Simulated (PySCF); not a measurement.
# Dipole moment and polarisability of `C[C@H]1[SiH2][Si@@H]([SiH3])[SiH2]1`

Species: C2H12Si4.
Geometry (GFN2-xTB, Å), atoms numbered from 1 in this order:
```xyz
18
C2H12Si4 angstrom
C     -2.317    0.898    0.144
C     -1.588   -0.409   -0.153
Si    -0.353   -0.268   -1.642
Si     1.386   -0.817   -0.154
Si     3.136    0.640    0.258
Si    -0.452   -0.994    1.307
H     -1.608    1.695    0.364
H     -2.979    0.792    1.003
H     -2.920    1.212   -0.708
H     -2.354   -1.162   -0.364
H     -0.398    1.080   -2.224
H     -0.741   -1.164   -2.740
H      1.984   -2.139   -0.459
H      3.974    0.230    1.388
H      4.038    0.794   -0.887
H      2.631    1.979    0.575
H     -0.894   -2.291    1.836
H     -0.554   -0.070    2.445
```

Level: wB97X-D/def2-SVPD (PySCF), static field, nuclei fixed, core orbitals frozen in the response. The polarisability tensor in these axes (au):

```
x   162.61   5.43   2.06
y     5.43 120.65  -4.05
z     2.06  -4.05 136.74
```

Question: What are the eigenvalues, a third of the trace, and Δα (Δα² = ½Σ(αi − αj)² over the three pairs)?

Answer: Principal values 118.93, 137.68 and 163.39 au; mean 140.00 au = 20.75 Å³ = 23.08 × 10⁻⁴⁰ C²·m²/J; Δα = 38.66 au (28 % of the mean).

Question: What is the dipole moment, and where does it point?

Answer: (-0.55, -0.09, -0.04) D, 0.56 D in size, pointing from the negative to the positive side. Measured along this direction, the outermost atoms are H14 and H15 at the negative end and H8 and H9 at the positive end.

Question: In TDDFT the mean static polarisability is Σ f/ω² over all singlet excitations (ω in hartree). How much of it do the 8 lowest give? Their energies (eV) and oscillator strengths: 5.44, 0.0108; 5.58, 0.0469; 5.92, 0.0072; 6.11, 0.0128; 6.32, 0.0015; 6.32, 0.0606; 6.63, 0.1825; 6.63, 0.1353.

Answer: They add up to 8.29 au, 5.9 % of the 140.00 au; the largest single term is 3.07 au, from the state at 6.63 eV. Terms in order: 0.27, 1.12, 0.15, 0.25, 0.03, 1.12, 3.07, 2.27 au. Higher excitations give the rest. The strengths listed sum to 0.458.

Question: What would n − 1 = 2πNα be for an ideal gas of these molecules at 500 K and 1 atm, electronic part alone?

Answer: N = p/kT = 1.4678 × 10¹⁹ cm⁻³, so n − 1 = 2π × N × 20.75 × 10⁻²⁴ cm³ = 1913 × 10⁻⁶ at long wavelengths, for an ideal gas.

Question: In a dilute gas of rigid molecules at 298 K, how does the orientational term μ²/3kT compare with the electronic polarisability?

Answer: In Gaussian units μ²/3kT = 2.54 Å³ against 20.75 Å³, a ratio of 0.12; the Debye molar polarisation (4π/3)N_A(α + μ²/3kT) is 58.7 cm³/mol, leaving out the vibrational part.

Question: Molar refractivity from α?

Answer: Lorentz–Lorenz: R = (4π/3)N_A α = 2.5225 cm³/(mol·Å³) × 20.75 Å³ = 52.3 cm³/mol, in the limit of long wavelengths.

Geometry: GFN2-xTB; no solvent, vibrations or thermal averaging.

Run time: the TDDFT wB97X-D/def2-SVPD run behind this (18 atoms in its input) took 2.3 min (wall time) on one thread of Intel Xeon at 2.5 GHz, with a peak memory of 1 GiB. The host was shared with other jobs.
